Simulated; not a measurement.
Two isomers of C2H6OSi2: A = `[SiH3]C1=C[SiH2]O1`, B = `O=C1C[SiH]1[SiH3]`.

Isolated molecules relaxed with PBE0-D4/def2-TZVP; ΔE leaves out vibrations. CCSD(T)/CBS is the MP2 limit (def2-TZVPP, def2-QZVPP) plus CCSD(T) − MP2 in def2-TZVPP, frozen cores. DFT in def2-TZVPP. B3LYP here is the variant with VWN-RPA as its local correlation; programs differ in this.

Problem. Which is lower in electronic energy at CCSD(T)/CBS, and by how much? (Estimate.)

Solution. The calculation gave: A, by 35.9 kcal/mol.

Problem. Give E(B) − E(A) in kcal/mol with r2SCAN-D4, MP2/def2-TZVPP, CCSD(T)/def2-TZVPP, B3LYP-D4, BLYP-D4, HF/def2-TZVPP, LDA (SPW92). (An estimate is asked.)

Solution. Computed: r2SCAN-D4 29.9, MP2/def2-TZVPP 37.6, CCSD(T)/def2-TZVPP 34.7, B3LYP-D4 31.8, BLYP-D4 28.3, HF/def2-TZVPP 41.0, LDA (SPW92) 27.5. None reverses the order clearly.

Problem. Does the order hold for the free energy at 298.15 K (harmonic terms from PBE0-D4)? (Estimate.)

Solution. The calculation gave: Yes: G(B) − G(A) = +33.9 kcal/mol. Modes under 60 cm⁻¹, often nearly free rotors, make the harmonic entropy too high.

Largest T1 diagnostic: 0.017.

From BLYP to BHLYP (50 % exact exchange), in def2-TZVPP and without D4, E(B) − E(A) moves by +9.4 kcal/mol. At CCSD(T), def2-SVP lies −7.1 kcal/mol from the extrapolated value and def2-TZVPP −1.2 kcal/mol.

Wall times of runs on species here (11 atoms): BLYP-D4/def2-TZVPP single point (2 runs), 2.4 s each; CCSD(T)/def2-SVP single point (2 runs), 4.2 to 5.5 s each; MP2/def2-QZVPP single point (2 runs), 24 to 25 s each; PBE0-D4/def2-TZVP vibrational analysis (2 runs), 2.8 min each. They ran on 4 threads of Arm Neoverse V1 or Arm Neoverse V2 (where recorded). Some hosts were shared with other jobs. The program was a development build.
